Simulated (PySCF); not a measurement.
Multinuclear NMR of CF3C≡CCF3

Numbering as in the mapped SMILES `[F:1][C:2]([F:3])([F:4])[C:5]#[C:6][C:7]([F:8])([F:9])[F:10]`.

Theoretical values (PySCF 2.14): geometry from PBE0-D3(BJ)/def2-TZVP, shieldings: GIAO B97-2/pcSseg-2. No relativistic terms, averaged over atoms made equivalent by symmetry, fast rotation or ring inversion, single conformer, no solvent.

Question: What are the $^{19}$F shifts?

Answer: 
| atoms | environment | σ (ppm) | δ (ppm) |
| --- | --- | --- | --- |
| F1/F3/F4/F8/F9/F10 | fluorine of a CF3 group | 238.4 | -53.3 |

Shieldings were converted by a linear fit to measured shifts: $^{19}$F (scatter 4.2 ppm rms, 5.7 ppm with the 8 outliers that the fit left out vs CFCl3, solution or neat liquid, with a term for F on sp3 carbon). A few per cent of atoms miss by over 2 rms, more outside the fitted compound classes.

On a 500 MHz spectrometer $^{19}$F resonates near 470.5 MHz, so 1 ppm is 470.5 Hz.

Timing: the B97-2/pcSseg-2 NMR shielding run behind this (10 atoms in its input) took 36 s of wall time on one thread of AMD EPYC 9R45, with a peak memory of 1.5 GiB. The host was shared, so the time is rough.
